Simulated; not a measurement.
Problem. Species: Bk XX. Configuration: [Xe] 4f14 5d10. All-electron calculation, Dirac Kohn-Sham, relativistic LDA (MacDonald-Vosko exchange, VWN5 correlation), spin-unpolarised, spherical densities, finite nucleus; Fermi nuclear charge, rms radius 5.82 fm (estimated from 0.836 A^(1/3) + 0.57 fm). Program: a radial shooting solver on a logarithmic mesh with Libxc functionals. Some entries of the table are withheld. Estimate them.

orbital,occ.,eigenvalue (hartree),<r^2> (bohr^2)
1s1/2,2,-4815.305,0.0002273
2s1/2,2,-930.5358,0.003315
2p1/2,2,-900.8186,0.002253
2p3/2,4,-720.2811,0.003409
3s1/2,2,-249.9674,(1)
3p1/2,2,-236.1425,0.01912
3p3/2,4,-193.8922,0.02515
3d3/2,4,-171.9773,0.01871
3d5/2,6,-163.6159,0.02030
4s1/2,2,-76.20758,0.09797
4p1/2,2,-69.81664,0.09684
4p3/2,4,-58.43869,0.1229
4d3/2,4,-48.26158,0.1201
4d5/2,6,-46.18999,0.1280
4f5/2,6,-32.74175,(2)
4f7/2,8,-32.17162,(3)
5s1/2,2,-27.98317,0.3928
5p1/2,2,-25.33561,0.4160
5p3/2,4,-22.27055,0.5148
5d3/2,4,-18.25961,0.5900
5d5/2,6,-17.75442,0.6224
6s1/2,0,-13.79461,1.311
6p1/2,0,(4),(5)
6p3/2,0,(6),(7)

Solution. 
(1) 3s1/2 <r^2> (bohr^2): 0.02145
(2) 4f5/2 <r^2> (bohr^2): 0.1169
(3) 4f7/2 <r^2> (bohr^2): 0.1205
(4) 6p1/2 eigenvalue (hartree): -12.69755
(5) 6p1/2 <r^2> (bohr^2): 1.426
(6) 6p3/2 eigenvalue (hartree): -11.64585
(7) 6p3/2 <r^2> (bohr^2): 1.680

Time and hardware: the run behind this took 0.15 s on one thread (processor not recorded).
